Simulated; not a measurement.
Reaction (redistribution): `C[NH][AlH2]` + `N[SiH2][SiH](O)S` → `C[NH][AlH][NH2]` + `O[SiH]([SiH3])S`

Calculated with an electronic-structure code (gas phase, PBE0-D4/def2-TZVP geometries, no zero-point term in ΔE). CCSD(T)/CBS is the MP2 limit (def2-TZVPP, def2-QZVPP) plus CCSD(T) − MP2 in def2-TZVPP, frozen cores. DFT in def2-TZVPP. B3LYP here is the variant with VWN-RPA as its local correlation; programs differ in this. Each species was taken in one conformer, which may not be the lowest.

`C[NH][AlH2]`:

Z-matrix (Å, degrees):
```
C
N 1 1.447
H 1 1.097 2 112.3
H 1 1.097 2 112.4 3 121.5
H 1 1.093 2 109.8 3 -119.2
Al 2 1.767 1 128.6 3 119.4
H 2 1.010 1 111.9 3 -60.6
H 6 1.584 2 117.5 1 179.9
H 6 1.584 2 117.5 1 0.1
```

`N[SiH2][SiH](O)S`:

Z-matrix (Å, degrees):
```
Si
Si 1 2.343
N 1 1.732 2 102.9
H 1 1.495 2 112.1 3 -125.6
H 1 1.488 2 111.2 3 114.1
S 2 2.148 1 103.0 3 67.1
O 2 1.649 1 109.5 3 -53.2
H 2 1.482 1 117.6 3 -172.1
H 3 1.009 1 118.3 2 -59.4
H 3 1.009 1 119.2 2 161.9
H 6 1.345 2 95.7 1 -176.3
H 7 0.961 2 115.1 1 41.9
```

`C[NH][AlH][NH2]`:

Cartesian coordinates in Å:
```
C 0.061 -1.428 0.876
N 0.308 -0.928 -0.458
Al 0.139 0.718 -1.088
N -0.404 2.026 -0.025
H -0.730 -2.188 0.902
H 0.956 -1.865 1.334
H -0.263 -0.613 1.529
H 0.616 -1.657 -1.083
H 0.477 1.011 -2.603
H -0.514 2.978 -0.332
H -0.645 1.948 0.948
```

`O[SiH]([SiH3])S`:

Z-matrix (Å, degrees):
```
Si
Si 1 2.335
S 1 2.148 2 108.2
O 1 1.647 2 106.3 3 121.4
H 1 1.489 2 113.2 3 -116.3
H 2 1.487 1 108.9 3 69.0
H 2 1.487 1 109.5 3 -50.2
H 2 1.487 1 111.0 3 -170.8
H 3 1.343 1 94.5 2 -141.6
H 4 0.959 1 117.6 2 -165.9
```

Q: Is it downhill or uphill in electronic energy at CCSD(T)/CBS, and by how much? (Estimate.)

A: The calculation gave: Downhill: ΔE = -46.9 kJ/mol.

Q: What do these levels give: r2SCAN-D4, PBE0-D4, B3LYP-D4, PBE, SCS-MP2/def2-QZVPP, HF/CBS(def2)? (Estimate.)

A: the program gave: r2SCAN-D4 -46.3, PBE0-D4 -42.8, B3LYP-D4 -43.9, PBE -44.3, SCS-MP2/def2-QZVPP -46.1, HF/CBS(def2) -47.5 kJ/mol.

Largest T1 diagnostic among the species: 0.012.

The D4 term adds +4.0 kJ/mol with B3LYP and +2.2 kJ/mol with PBE0; it sums over pairs of atoms, weighted by their polarisabilities, and B3LYP, whose exchange is more repulsive, gets the larger term.

Wall-clock times of runs on species here (9 to 12 atoms): PBE0-D4/def2-TZVPP single point (4 runs), 2.5 to 4.1 s each on 2 to 4 threads; r2SCAN-D4/def2-TZVPP single point (4 runs), 3.7 to 6.5 s each on 2 to 4 threads; B3LYP-D4/def2-TZVPP single point (4 runs), 3.8 to 6.5 s each on 2 to 4 threads; PBE0-D4/def2-TZVP relaxation (4 runs), 17 s to 1.8 min each on 2 to 4 threads; PBE0-D4/def2-TZVP vibrational analysis (3 runs), 86 s to 3.1 min each on 2 threads; CCSD(T)/def2-TZVPP single point (4 runs), 20 s to 6.9 min each on 2 to 4 threads. They ran on various AMD EPYC and Arm Neoverse processors (where recorded). Some hosts were shared with other jobs. The program was a development build.
